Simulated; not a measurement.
C2H5NSi can be A, `[SiH3]C1=NC1`, or B, `C#C[SiH2]N`.

Program: an electronic-structure code. Geometries: PBE0-D4/def2-TZVP. ΔE: electronic, gas phase. CCSD(T)/CBS adds triple-zeta CCSD(T) − MP2 to the extrapolated MP2 energy (def2 sets, frozen cores). Functionals use def2-TZVPP. B3LYP here is the variant with VWN-RPA as its local correlation; programs differ in this. One conformer a species, not always the lowest.

**Question.** Which is lower in electronic energy at CCSD(T)/CBS, and by how much? (Best estimate.)

**Answer.** The program gave: B, by 158.2 kJ/mol.

**Question.** Give E(B) − E(A) in kJ/mol with ωB97M-V, PBE0-D4, LDA (SPW92), HF/def2-TZVPP, CCSD(T)/def2-TZVPP, MP2/def2-TZVPP, B3LYP-D4. (Estimate.)

**Answer.** The calculation gave: ωB97M-V -147.7, PBE0-D4 -128.5, LDA (SPW92) -122.3, HF/def2-TZVPP -170.9, CCSD(T)/def2-TZVPP -149.8, MP2/def2-TZVPP -157.6, B3LYP-D4 -149.2. None reverses the order clearly.

**Question.** Does the order hold for the free energy at 298.15 K (harmonic terms from PBE0-D4)? (Estimate.)

**Answer.** Computed: Yes: G(B) − G(A) = -155.5 kJ/mol, for one conformer each.

Largest T1 diagnostic: 0.012.

At CCSD(T), def2-SVP lies +48.0 kJ/mol from the extrapolated value and def2-TZVPP +8.4 kJ/mol. From BLYP to BHLYP (50 % exact exchange), in def2-TZVPP and without D4, E(B) − E(A) moves by −15.0 kJ/mol.

Wall times of runs on species here (9 atoms): CCSD(T)/def2-SVP single point (2 runs), 1.8 to 3.3 s each; PBE0-D4/def2-TZVP vibrational analysis (2 runs), 68 s to 2.8 min each. They ran on 2 threads of Intel Xeon 6975P-C or Intel Xeon Platinum 8259CL. The hosts were shared, so the times are rough. The program was a development build.
